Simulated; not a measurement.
Reactions of `O[SiH](O)F`.

Isolated molecules relaxed with PBE0-D4/def2-TZVP; ΔE leaves out vibrations. CCSD(T)/CBS is the MP2 limit (def2-TZVPP, def2-QZVPP) plus CCSD(T) − MP2 in def2-TZVPP, frozen cores. Small cases extrapolate CCSD(T) itself. DFT in def2-TZVPP. Open shells (•) are unrestricted, without spin–orbit coupling. Spin–orbit coupling would lower the free atoms: a little for F. Bonds to Ge, Se are less sure, by a few kJ/mol each and by 10 to 20 or more in all where they break to atoms, as the def2 sets lack core-valence functions. Scalar relativity is left out up to krypton. Each species was taken in one conformer, which may not be the lowest. Close contacts that the SMILES don't draw, and that count in the energies: S···B 2.17 Å in `BC=S`.

```csv
reaction,PBE0-D4 (eV),ωB97M-V (eV),CCSD(T)/CBS(def2) (eV)
`O[SiH](O)F` + H₂Se → `O[SiH](F)[SeH]` + H₂O,0.47,0.58,0.53
`O[SiH](O)F` + `O[SiH](F)C[SiH3]` → `O[Si@H](F)C[Si@H](O)F` + `O[SiH3]`,0.10,0.08,0.10
`O[SiH](O)F` + `FB([SiH3])C[SiH3]` → `O[Si](O)(F)[SiH3]` + `FBC[SiH3]`,-0.17,-0.13,-0.13
`O[SiH](O)F` + `C1CO1` → `O[Si@@H](F)[C@@H]1CO1` + H₂O,1.18,1.23,1.20
`O[SiH](O)F` + `C[NH][GeH3]` → `O[SiH](O)[NH][GeH3]` + `CF`,0.91,0.92,0.97
`O[SiH](O)F` → `OF` + `O[SiH]`,9.01,9.00,9.29
`O[SiH](O)F` + `N[SiH](N)O` → `O[Si](O)(O)F` + `N[SiH2]N`,0.03,0.04,0.05
`O[SiH](O)F` + `CC[CH](C)[AlH2]` → `O[SiH](O)[AlH2]` + `CCC(C)F`,2.17,2.36,2.37
`O[SiH](O)F` + `CBC=S` → `C[Si](O)(O)F` + `BC=S`,-0.13,-0.14,-0.10
`O[SiH](O)F` + F• → `O[Si](O)F`• + H–F,-1.64,-1.49,-1.65
```

Largest T1 diagnostic: 0.021, for `BC=S`.

Extrapolated directly: `O[SiH](O)F` → `OF` + `O[SiH]`.

Wall-clock times of runs on species here (2 to 16 atoms): PBE0-D4/def2-TZVPP single point (28 runs), 0.15 to 7 s each on 2 to 4 threads, plus one NVIDIA H100 GPU for 2 of the runs; PBE0-D4/def2-TZVP vibrational analysis (23 runs), 0.8 s to 3.5 min each on 2 to 4 threads, plus one NVIDIA H100 GPU for one of the runs. They ran on various AMD EPYC, Arm Neoverse and Intel Xeon processors (where recorded). Some hosts and some GPUs were shared, so the times are rough. The program was a development build.
